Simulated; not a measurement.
```yaml
crystal:
  periodic: [false, false, false]
  atoms:
    - {symbol: Hf, position_ang: [-0.055211, 0.004873, 0.000987]}
    - {symbol: C, position_ang: [-0.754366, 1.152509, 2.126586]}
    - {symbol: F, position_ang: [-1.542833, 2.238917, 2.182917]}
    - {symbol: C, position_ang: [-1.368521, -0.116104, 2.088940]}
    - {symbol: C, position_ang: [-0.518477, -1.276866, 2.054457]}
    - {symbol: C, position_ang: [0.888189, -1.110721, 2.028988]}
    - {symbol: C, position_ang: [1.472334, 0.174326, 1.898481]}
    - {symbol: C, position_ang: [0.630436, 1.343858, 1.929814]}
    - {symbol: H, position_ang: [-2.450979, -0.195671, 2.203878]}
    - {symbol: H, position_ang: [-0.957581, -2.273817, 2.124712]}
    - {symbol: H, position_ang: [1.530767, -1.995039, 2.000614]}
    - {symbol: H, position_ang: [2.557723, 0.287597, 1.855588]}
    - {symbol: H, position_ang: [1.043952, 2.353897, 1.941213]}
    - {symbol: C, position_ang: [-1.054046, -0.960862, -2.095549]}
    - {symbol: F, position_ang: [-2.053495, -1.858554, -2.121352]}
    - {symbol: C, position_ang: [-1.388060, 0.407879, -2.037679]}
    - {symbol: C, position_ang: [-0.312971, 1.364616, -2.036838]}
    - {symbol: C, position_ang: [1.027801, 0.908048, -2.061964]}
    - {symbol: C, position_ang: [1.334765, -0.471443, -1.950061]}
    - {symbol: C, position_ang: [0.266164, -1.438561, -1.949696]}
    - {symbol: H, position_ang: [-2.433215, 0.712783, -2.114005]}
    - {symbol: H, position_ang: [-0.535735, 2.431869, -2.092714]}
    - {symbol: H, position_ang: [1.841696, 1.638398, -2.058033]}
    - {symbol: H, position_ang: [2.373328, -0.809202, -1.946109]}
    - {symbol: H, position_ang: [0.458348, -2.512750, -1.973197]}
basis:
  gaussian: {orbitals: def2-TZVP, initial_orbitals: start.molden}
magnetization: {spin_polarized: true, initial_magnetization: 2}
hamiltonian: {xc: pbe0, dispersion: d4}
scf: {omitted_lower_state_checks: [starts]}
output: {orbitals: {seedname: orbitals}}
```

The file start.molden holds the orbitals of an earlier run on this structure, at another level or in another basis.

```sh
$ dft run in.yaml --threads 4 --pin off --events-out ev --progress --plain --max-ram 6963MiB
```

Problem. Does this run fit into the memory that it is given?

Solution. No. It has 534 basis functions, and the program plans for 9 GiB where 7 GiB are given.

A run of the PBE0-D4/def2-TZVP single point behind this (25 atoms in its input) lasted 14 s of wall time on 4 threads of Arm Neoverse V2. The host was shared, so the time is rough. The program was a development build.
